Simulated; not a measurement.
Program: an electronic-structure code. Geometries: PBE0-D4/def2-TZVP. ΔE: electronic, gas phase. CBS: MP2 limit from def2 TZ/QZ plus the TZ coupled-cluster correction, frozen cores. This one scheme is used for every species. Functionals use def2-TZVPP. Each species was taken in one conformer, which may not be the lowest.

`CC[Si]Cl` + `C#CCO` → `[SiH]Cl` + `C#CCOCC`  (formal exchange of groups at the Si–C bond)

`CC[Si]Cl`:

Cartesian coordinates in Å:
```
C -0.732 0.375 -0.476
C 0.078 0.020 0.759
Si 1.721 -0.918 0.685
Cl 1.938 -1.216 -1.374
H -1.646 0.915 -0.216
H -1.017 -0.519 -1.033
H -0.156 1.002 -1.160
H 0.331 0.919 1.345
H -0.517 -0.577 1.470
```

`C#CCO`:

Cartesian coordinates in Å:
```
C -0.909 0.020 1.636
C -0.278 -0.170 0.633
C 0.499 -0.353 -0.587
O 0.134 0.531 -1.623
H -1.475 0.178 2.523
H 1.567 -0.267 -0.343
H 0.339 -1.363 -0.975
H 0.124 1.423 -1.264
```

`[SiH]Cl`:

Cartesian coordinates in Å:
```
Si -0.062 -0.242 0.787
Cl -0.768 -0.672 -1.119
H 0.830 0.914 0.332
```

`C#CCOCC`:

Cartesian coordinates in Å:
```
C 0.826 -2.738 -0.857
C 0.161 -1.760 -1.065
C -0.648 -0.569 -1.317
O -0.911 0.192 -0.170
C 0.241 0.801 0.375
C -0.171 1.605 1.580
H 1.412 -3.607 -0.671
H -1.619 -0.872 -1.717
H -0.150 0.043 -2.085
H 0.709 1.447 -0.385
H 0.975 0.033 0.651
H 0.699 2.095 2.022
H -0.898 2.372 1.304
H -0.624 0.959 2.334
```

(1) Is it downhill or uphill in electronic energy at CCSD(T)/CBS, and by how much? (Estimate.)

(2) What do these levels give: BLYP-D4, r2SCANh-D4, CAM-B3LYP-D4, ωB97M-V, B2PLYP, BLYP, PBE0, LC-ωPBE, HF/def2-SVP, CCSD(T)/def2-SVP, CCSD/def2-TZVPP, HF/def2-QZVPP? (An estimate is asked.)

Largest T1 diagnostic among the species: 0.013.

Answers

(1) Computed: Uphill: ΔE = +0.73 eV.

(2) Computed: BLYP-D4 0.69, r2SCANh-D4 0.74, CAM-B3LYP-D4 0.65, ωB97M-V 0.71, B2PLYP 0.68, BLYP 0.65, PBE0 0.74, LC-ωPBE 0.73, HF/def2-SVP 0.48, CCSD(T)/def2-SVP 0.52, CCSD/def2-TZVPP 0.65, HF/def2-QZVPP 0.53 eV.

Leaving LDA and LC-ωPBE aside and taking each functional with its dispersion term where it has one, the values, not all of them listed here, spread over 0.11 eV, from CAM-B3LYP-D4 to PBE-D4. At CCSD(T), def2-SVP lies −0.20 eV from the extrapolated value and def2-TZVPP −0.05 eV. The D4 term adds +0.03 eV with B3LYP and +0.01 eV with PBE0; it sums over pairs of atoms, weighted by their polarisabilities, and B3LYP, whose exchange is more repulsive, gets the larger term.

B3LYP here is the variant with VWN-RPA as its local correlation; programs differ in this.

Wall-clock times of runs on species here (3 to 14 atoms): LC-wPBE/def2-TZVPP single point (2 runs), 1.1 to 2.2 s each; PBE0-D4/def2-TZVPP single point (4 runs), 0.91 to 3.9 s each; B3LYP-D4/def2-TZVPP single point (4 runs), 1.3 to 6 s each; B97M-V/def2-TZVPP single point (4 runs), 3.1 to 12 s each; PBE0-D4/def2-TZVP relaxation (4 runs), 5.5 s to 1.8 min each; PBE0-D4/def2-TZVP vibrational analysis (4 runs), 11 s to 3.2 min each. They ran on 2 to 4 threads of Arm Neoverse V1 (where recorded). Some hosts were shared, so the times are rough. The program was a development build.
